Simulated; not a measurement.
The aim was a calculation of beryllium hydride (HBe), doublet, geometry from GFN2-xTB (such geometries of metal compounds can be far from the true shape) with CAM-B3LYP/6-31G**.

Input for the program:
Input:
```yaml
crystal:
  periodic: [false, false, false]
  atoms:
    - {symbol: Be, position_ang: [-0.00000000, -0.00000000, -0.26247756]}
    - {symbol: H, position_ang: [0.00000000, 0.00000000, 1.04991026]}
basis:
  gaussian:
    orbitals: 6-31G__.json
hamiltonian:
  xc: cam_b3lyp
magnetization: {spin_polarized: true, initial_magnetization: 1}
total_charge: 0.5
```
The basis file holds 6-31G** in the JSON format of the Basis Set Exchange.

Output, abridged:

```
Error: invalid value for `total_charge`: a molecule in open space takes a whole number
```

Question: Why isn't this the intended calculation, and what should change?

Answer: The charge isn't a whole number. The program stops before any SCF cycle: `Error: invalid value for 'total_charge': a molecule in open space takes a whole number`. Mend: a whole number.
```diff
 magnetization: {spin_polarized: true, initial_magnetization: 1}
-total_charge: 0.5
```
The mended run converges to -15.23465 Eh.
